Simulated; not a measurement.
Q: All-electron atom: neutral roentgenium in [Rn] 5f14 6d10 7s1 (a chosen configuration; the ground configuration is not known). Method: Dirac Kohn-Sham, PBE, spin-unpolarised, spherical densities, point nucleus; computed with a radial shooting solver on a logarithmic mesh with Libxc functionals. Some entries of the table are withheld. Estimate them.

| orbital | occ. | eigenvalue (eV) | <r^2> (bohr^2) | <r> (bohr) |
|---|---|---|---|---|
| 1s1/2 | 2 | -188161.9 | 0.0001432 | 0.009897 |
| 2s1/2 | 2 | -38063.13 | (1) | 0.04070 |
| 2p1/2 | 2 | -36842.56 | 0.001332 | 0.03180 |
| 2p3/2 | 4 | -26486.28 | 0.002485 | 0.04509 |
| 3s1/2 | 2 | -10155.11 | 0.01353 | 0.1080 |
| 3p1/2 | 2 | -9617.302 | 0.01190 | 0.1002 |
| 3p3/2 | 4 | -7117.387 | 0.01791 | 0.1239 |
| 3d3/2 | 4 | -6364.722 | 0.01312 | 0.1056 |
| 3d5/2 | 6 | -5935.541 | 0.01463 | 0.1121 |
| 4s1/2 | 2 | -2877.308 | 0.06102 | 0.2320 |
| 4p1/2 | 2 | -2625.978 | 0.05958 | 0.2282 |
| 4p3/2 | 4 | -1916.713 | 0.08386 | 0.2716 |
| 4d3/2 | 4 | -1551.929 | 0.07974 | 0.2631 |
| 4d5/2 | 6 | -1437.065 | 0.08664 | 0.2746 |
| 4f5/2 | 6 | -958.0367 | 0.07450 | 0.2540 |
| 4f7/2 | 8 | -924.3922 | 0.07753 | 0.2594 |
| 5s1/2 | 2 | -733.4023 | 0.2373 | 0.4604 |
| 5p1/2 | 2 | -624.1638 | 0.2480 | 0.4696 |
| 5p3/2 | 4 | -423.0561 | 0.3462 | 0.5553 |
| 5d3/2 | 4 | -271.3978 | 0.3932 | 0.5889 |
| 5d5/2 | 6 | -242.9815 | 0.4282 | 0.6148 |
| 6s1/2 | 2 | (2) | (3) | 0.9499 |
| 6p1/2 | 2 | -88.2853 | 1.170 | 1.022 |
| 5f5/2 | 6 | -65.3689 | 0.6107 | 0.7236 |
| 5f7/2 | 8 | -59.5535 | 0.6417 | 0.7414 |
| 6p3/2 | 4 | -48.0876 | 1.803 | 1.267 |
| 7s1/2 | 1 | -8.5536 | 7.456 | 2.558 |
| 6d3/2 | 4 | -8.1347 | 3.655 | 1.762 |
| 6d5/2 | 6 | -5.4171 | 4.520 | 1.946 |

A: 
(1) 2s1/2 <r^2> (bohr^2): 0.002043
(2) 6s1/2 eigenvalue (eV): -126.2663
(3) 6s1/2 <r^2> (bohr^2): 1.006

The calculation behind this took 0.19 s on one thread (processor not recorded).
